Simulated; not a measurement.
Consider the silylene formation by 1,1-elimination: `C[SiH2]OC(F)(F)F` → `OC(F)(F)F` + `C[SiH]`.

Gas-phase electronic energies from the program, PBE0-D4/def2-TZVP geometries. CCSD(T)/CBS is the MP2 limit (def2-TZVPP, def2-QZVPP) plus CCSD(T) − MP2 in def2-TZVPP, frozen cores. This one scheme is used for every species. Functionals use def2-TZVPP. B3LYP here is the variant with VWN-RPA as its local correlation; programs differ in this. HSE06 is defined as in plane-wave codes. One conformer a species, not always the lowest.

| level | ΔE (eV) | difference from CCSD(T)/CBS |
| --- | --- | --- |
| LDA (SPW92) | 3.57 | 0.14 |
| PBE-D4 | 3.29 | -0.14 |
| revPBE-D4 | 3.24 | -0.19 |
| BLYP-D4 | 3.25 | -0.18 |
| B97M-V | 3.40 | -0.03 |
| B3LYP-D4 | 3.39 | -0.04 |
| r2SCANh-D4 | 3.60 | 0.17 |
| r2SCAN0-D4 | 3.62 | 0.19 |
| BHLYP-D4 | 3.55 | 0.12 |
| CAM-B3LYP-D4 | 3.51 | 0.08 |
| ωB97X-V | 3.54 | 0.11 |
| ωB97M-V | 3.38 | -0.05 |
| PBE-QIDH | 3.54 | 0.11 |
| PBE | 3.20 | -0.23 |
| revPBE | 3.03 | -0.40 |
| BLYP | 3.07 | -0.36 |
| PBE0 | 3.35 | -0.08 |
| B3LYP | 3.24 | -0.19 |
| r2SCANh | 3.57 | 0.14 |
| r2SCAN0 | 3.59 | 0.16 |
| HSE06 | 3.35 | -0.08 |
| BHLYP | 3.44 | 0.01 |
| CAM-B3LYP | 3.43 | 0.00 |
| LC-ωPBE | 3.54 | 0.11 |
| RPA@PBE/def2-TZVPP | 3.20 | -0.23 |
| HF/def2-SVP | 3.25 | -0.18 |
| MP2/def2-SVP | 3.40 | -0.03 |
| CCSD/def2-SVP | 3.17 | -0.26 |
| CCSD(T)/def2-SVP | 3.19 | -0.24 |
| HF/def2-TZVPP | 3.38 | -0.05 |
| MP2/def2-TZVPP | 3.56 | 0.13 |
| SCS-MP2/def2-TZVPP | 3.47 | 0.04 |
| CCSD/def2-TZVPP | 3.34 | -0.09 |
| CCSD(T)/def2-TZVPP | 3.36 | -0.07 |
| HF/def2-QZVPP | 3.40 | -0.03 |
| MP2/def2-QZVPP | 3.60 | 0.17 |
| SCS-MP2/def2-QZVPP | 3.52 | 0.09 |
| HF/CBS(def2) | 3.40 | -0.03 |
| MP2/CBS(def2) | 3.63 | 0.20 |
| CCSD/CBS(def2) | 3.41 | -0.02 |
| CCSD(T)/CBS | 3.43 | 0 |

Largest T1 diagnostic among the species: 0.012.

From BLYP to BHLYP (50 % exact exchange), in def2-TZVPP and without D4, ΔE moves by +0.38 eV. At CCSD(T), def2-SVP lies −0.24 eV from the extrapolated value and def2-TZVPP −0.07 eV. The D4 term adds +0.14 eV with B3LYP and +0.08 eV with PBE0; it sums over pairs of atoms, weighted by their polarisabilities, and B3LYP, whose exchange is more repulsive, gets the larger term.

CCSD(T)/CBS has its own doubt, a few kJ/mol and more with outer-core shells, so smaller differences from it don't rank the levels.

Wall times of runs on species here (6 to 12 atoms): revPBE-D4/def2-TZVPP single point (3 runs), 0.9 to 6.5 s each on 2 threads, plus one NVIDIA H100 GPU for one of the runs; BHLYP-D4/def2-TZVPP single point (3 runs), 0.95 to 6 s each on 2 threads, plus one NVIDIA H100 GPU for one of the runs; CCSD(T)/def2-SVP single point (3 runs), 0.5 to 6 s each on 2 threads, plus one NVIDIA H100 GPU for one of the runs; wB97M-V/def2-TZVPP single point (3 runs), 3.5 to 17 s each on 2 threads, plus one NVIDIA H100 GPU for one of the runs; LC-wPBE/def2-TZVPP single point, 15 s on one NVIDIA H100 GPU, with 2 threads; CCSD(T)/def2-QZVPP single point, 3.9 min on 2 threads. The processor wasn't recorded. Some GPUs were shared, and the program was a development build.
